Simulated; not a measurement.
CH9BN2Si can be A, `NBC(N)[SiH3]`, or B, `CN[SiH2]BN`.

Calculated with an electronic-structure code (gas phase, PBE0-D4/def2-TZVP geometries, no zero-point term in ΔE). CBS: MP2 limit from def2 TZ/QZ plus the TZ coupled-cluster correction, frozen cores. Functionals use def2-TZVPP. B3LYP here is the variant with VWN-RPA as its local correlation; programs differ in this. One conformer a species, not always the lowest.

(1) Which is lower in electronic energy at CCSD(T)/CBS, and by how much? (Best estimate.)

(2) Give E(B) − E(A) in kJ/mol with PBE0-D4, PBE-D4, CCSD/def2-TZVPP, CCSD(T)/def2-TZVPP, B3LYP, ωB97M-V, B3LYP-D4. (An estimate is asked.)

Largest T1 diagnostic: 0.012.

Answers

(1) The calculation gave: B, by 34.4 kJ/mol.

(2) The calculation gave: PBE0-D4 -33.7, PBE-D4 -34.0, CCSD/def2-TZVPP -35.4, CCSD(T)/def2-TZVPP -34.6, B3LYP -39.4, ωB97M-V -29.9, B3LYP-D4 -36.5. None reverses the order clearly.

In def2-TZVPP, CCSD(T) changes the Hartree–Fock value by +5.5 kJ/mol (the triples alone add +0.9 kJ/mol) and MP2 changes it by +8.6 kJ/mol.

Wall-clock times of runs on species here (14 atoms): PBE-D4/def2-TZVPP single point (2 runs), 2.1 to 3.6 s each; CCSD(T)/def2-TZVPP single point (2 runs), 2.4 to 5.3 min each. They ran on 4 threads of Arm Neoverse V1 or Intel Xeon Platinum 8488C. The hosts were shared, so the times are rough. The program was a development build.
